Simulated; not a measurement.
Values are calculated unless marked as measured or tabulated.
Yb IV, 67 electrons, occupied as [Xe] 4f12.75 5d0.25 (fractional occupations, a model configuration). Level of theory: scalar-relativistic Kohn-Sham, AM05, spin-polarised, spherical densities, finite nucleus; open shells are filled with parallel spins first (spin-orbit coupling, left out, can overturn this in heavy ions); Fermi nuclear charge, rms radius 5.3108 fm (a radial shooting solver on a logarithmic mesh with Libxc functionals).

Unscreened Slater integrals over Kohn-Sham orbitals (cm^-1). They are taken over the spin-up orbitals.

| integral | value |
|---|---|
| F0(5d,5d) | 98714 |
| F2(5d,5d) | 51660 |
| F4(5d,5d) | 34099 |
| F0(5d,4f) | 126280 |
| F2(5d,4f) | 30339 |
| F4(5d,4f) | 14639 |
| G1(5d,4f) | 14128 |
| G3(5d,4f) | 11384 |
| G5(5d,4f) | 8645.5 |
| F0(5d,5p) | 114330 |
| F2(5d,5p) | 55039 |
| G1(5d,5p) | 64409 |
| G3(5d,5p) | 39683 |
| F0(5d,5s) | 118800 |
| G2(5d,5s) | 40047 |
| F0(4f,4f) | 283780 |
| F2(4f,4f) | 133570 |
| F4(4f,4f) | 83539 |
| F6(4f,4f) | 60027 |
| F0(4f,5p) | 173030 |
| F2(4f,5p) | 57623 |
| G2(4f,5p) | 29046 |
| G4(4f,5p) | 22532 |
| F0(4f,5s) | 195570 |
| G3(4f,5s) | 34873 |
| F0(5p,5p) | 143240 |
| F2(5p,5p) | 77240 |
| F0(5p,5s) | 153560 |
| G1(5p,5s) | 102320 |
| F0(5s,5s) | 167210 |

Derived for the open shells (J is the average intra-shell exchange parameter used in DFT+U). 4f: F4/F2 = 0.625, F6/F2 = 0.449, J = (286 F2 + 195 F4 + 250 F6)/6435 = 10800 cm^-1. 5d: Racah B = F2/49 - 5 F4/441 = 667.7 cm^-1, C = 35 F4/441 = 2706 cm^-1, C/B = 4.05, F4/F2 = 0.660, J = (F2 + F4)/14 = 6126 cm^-1.

The calculation behind this took 0.38 s on one thread (processor not recorded).
